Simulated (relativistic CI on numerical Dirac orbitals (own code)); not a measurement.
Radial Dirac CI calculation of Md+: levels, rates and radial parameters.

Command:

```sh
python run_levels.py task.json out
```

Input:

```
atom Md  Z=101  charge=1  electrons=100
nucleus A=258  rms_radius_fm=5.8921
hamiltonian dirac-coulomb  breit=on  qed=on  c_scale=1
orbitals kli  potential=per-configuration
slater_scale 0.85
correlation p86
mixing on
configurations
  [Rn] 5f13 7s
  [Rn] 5f14
  [Rn] 5f13 7p
  [Rn] 5f13 6d
  [Rn] 5f12 7s2
  [Rn] 5f13 7d
  [Rn] 5f12 6d 7s
  [Rn] 5f12 6d2
  [Rn] 5f11 6d2 7s
  [Rn] 5f13 8s
  [Rn] 5f12 6d 7p
  [Rn] 5f12 7s 7p
  [Rn] 5f13 8p
  [Rn] 5f13 9s
  [Rn] 5f13 6f
  [Rn] 5f13 8d
  [Rn] 5f13 9p
  [Rn] 5f13 5g
  [Rn] 5f13 7f
  [Rn] 5f13 10s
  [Rn] 5f12 7p2
  [Rn] 5f11 6d 7s2
  [Rn] 5f13 9d
  [Rn] 5f11 7s 7p2
  [Rn] 5f12 7s 8p
  [Rn] 5f12 6d 7d
  [Rn] 5f12 7s 8s
  [Rn] 5f12 6f 7p
  [Rn] 5f12 7s 9s
  [Rn] 5f12 6d 6f
  [Rn] 5f11 6d 7s 8s
  [Rn] 5f12 8s2
  [Rn] 5f12 7s 8d
  [Rn] 5f11 7s 7p 8s
  [Rn] 5f12 7s 9p
  [Rn] 5f12 5g 7s
  [Rn] 5f12 7s 7f
  [Rn] 5f12 7s 7d
  [Rn] 5f12 7s 10s
  [Rn] 5f12 7d 8s
end
```

Hardware: one thread of Neoverse-V2, on a shared host. Rates were computed among at most 200 levels.

Problem. How large is the problem, and how long does it take?

Solution. 13877 determinants at the lowest M give 13877 levels; 433 SCF iterations in all; about 36 s of CPU and 0.8 GiB at the peak.
